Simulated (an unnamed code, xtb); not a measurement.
## Isomers of C4H8SSi in order of energy

8 gas-phase structures of C4H8SSi, from a drawn sample of its isomers (lower ones may exist). Each was relaxed with GFN2-xTB:

A. `[SiH3]/C=C/C=C\S`, a singlet
B. `C=C/C([SiH3])=C/S`, a singlet
C. `C=C/C=C(/[SiH3])S`, a singlet
D. `[SiH3]/C=C\C=C/S`, a singlet
E. `[SiH3]/C=C\C=C\S`, a singlet
F. `C=C([SiH3])/C=C\S`, a singlet
G. `[SiH3]/C=C/C=C/S`, a singlet
H. `C=C/C=C(\[SiH3])S`, a singlet

Task: Estimate their order in r2SCAN-D4/def2-SVP energy at these geometries, lowest first.

Result: Calculated order at r2SCAN-D4/def2-SVP: G (0.0), C (0.2), A (0.6), E (1.3), D (1.4), H (1.8), B (2.5), F (6.1) kcal/mol. Less than 1 kcal/mol parts G and C; C and A; A and E; E and D; D and H; H and B, so the order within those pairs means little. CCSD(T)/def2-SVP + ΔMP2/def2-TZVPP after further relaxation puts C lowest instead.

Energies above the lowest of each column, in kcal/mol; the last columns are at PBE-D3(BJ)/def2-SVP geometries and were run for some of them only (a dash: not run or not comparable):

| structure | GFN2-xTB | HF/STO-3G | r2SCAN-D4/def2-SVP | PBE-D3(BJ)/def2-SVP | CCSD(T)/def2-SVP + ΔMP2/def2-TZVPP |
| --- | --- | --- | --- | --- | --- |
| G | 0.4 | 0.0 | 0.0 | 0.0 | 1.1 |
| C | 0.4 | 2.9 | 0.2 | 0.1 | 0.0 |
| A | 0.3 | 1.7 | 0.6 | 0.2 | 1.7 |
| E | 0.9 | 1.7 | 1.3 | 1.3 | 2.6 |
| D | 1.4 | 2.2 | 1.4 | 1.5 | 2.7 |
| H | 0.0 | 2.6 | 1.8 | – | – |
| B | 1.9 | 3.7 | 2.5 | – | – |
| F | 3.5 | 6.0 | 6.1 | – | – |

CCSD(T)/def2-SVP + ΔMP2/def2-TZVPP puts C lowest of those it was run on; GFN2-xTB picks H, HF/STO-3G picks G. CCSD(T)/def2-SVP + ΔMP2/def2-TZVPP orders those it was run on as C (0.0), G (1.1), A (1.7), E (2.6), D (2.7) kcal/mol. Less than 1 kcal/mol parts G and A; A and E; E and D, so the order within those pairs means little. Some further structures that were screened fall inside this span and aren't listed. Flexible structures stand in one conformer each, not always the lowest. Frequencies (GFN2-xTB) were run for A, C, D, E, G alone. ΔMP2 is the change of the MP2 energy from the smaller to the larger basis.

Over these structures GFN2-xTB departs from r2SCAN-D4/def2-SVP by 0.8 kcal/mol on average once a common shift is removed. The r2SCAN-D4/def2-SVP energy: about 5.7 s on a shared host (unnamed code).

Hardware used for the timed runs behind this: 2 threads of AMD EPYC (Zen 3). The machines were shared, and the unnamed code was a development build.
